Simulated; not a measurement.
A geometry optimisation was started from the structure below. Ge2H6Si2, drawn as [GeH2]=[SiH][Si][GeH3].

```xyz
10

Si    -0.3249     0.9924     1.3791
Si     1.2162     1.1954    -0.2289
Ge     2.5787    -0.4639    -0.5183
Ge    -2.1356    -0.1629     0.4703
H      1.7377     2.5246    -0.5789
H      2.2215    -1.6537     0.5580
H      2.2669    -1.1957    -1.9686
H     -2.2624     0.2596    -0.9962
H     -1.9313    -1.6882     0.5672
H     -3.3667     0.1924     1.3163
```
Charge 0, spin multiplicity 1.

Level of theory: PBE0/def2-TZVP, restricted.

After 55 energy evaluations the energy has fallen by 63.5 kcal/mol and it rearranges. Against the intended bonding: No longer counted as bonds: Ge4–H8 (1.53 → 2.98 Å). Newly counted as bonds: Si1–Ge3 (3.76 → 2.33 Å), Si2–Ge4 (3.68 → 2.47 Å), Si2–H8 (3.68 → 1.49 Å). The end point (Cs): minimum.

Final geometry:
```xyz
10

Si     0.3032    -0.2481     1.8155
Si     0.0922     1.0182    -0.3849
Ge     1.6926    -0.8189     0.0363
Ge    -1.7318    -0.2643     0.6840
H      0.3315     2.4808    -0.3716
H      3.1546    -0.3871     0.2231
H      1.5603    -1.7755    -1.1645
H     -0.2435     0.5582    -1.7635
H     -2.3342    -1.1447    -0.4280
H     -2.8249     0.5814     1.3536
```

Another start of this set ends 12.1 kcal/mol lower at this level (bonds 1 Ge–Ge, 2 Ge–H, 4 Ge–Si, 4 H–Si; Cs). On the way the run lingered on a plateau 21.6 kcal/mol above its end. Bonds are judged by distance (1.2 times the sum of covalent radii, 1.32 for bridging hydrogen, 1.5 where pieces are held stiffly; atoms across a flat four-ring of two O, N, S or halogen bridges, and doubly bridged s-block atoms, are not joined).

The first relaxation and Hessian took roughly 19 core-minutes.
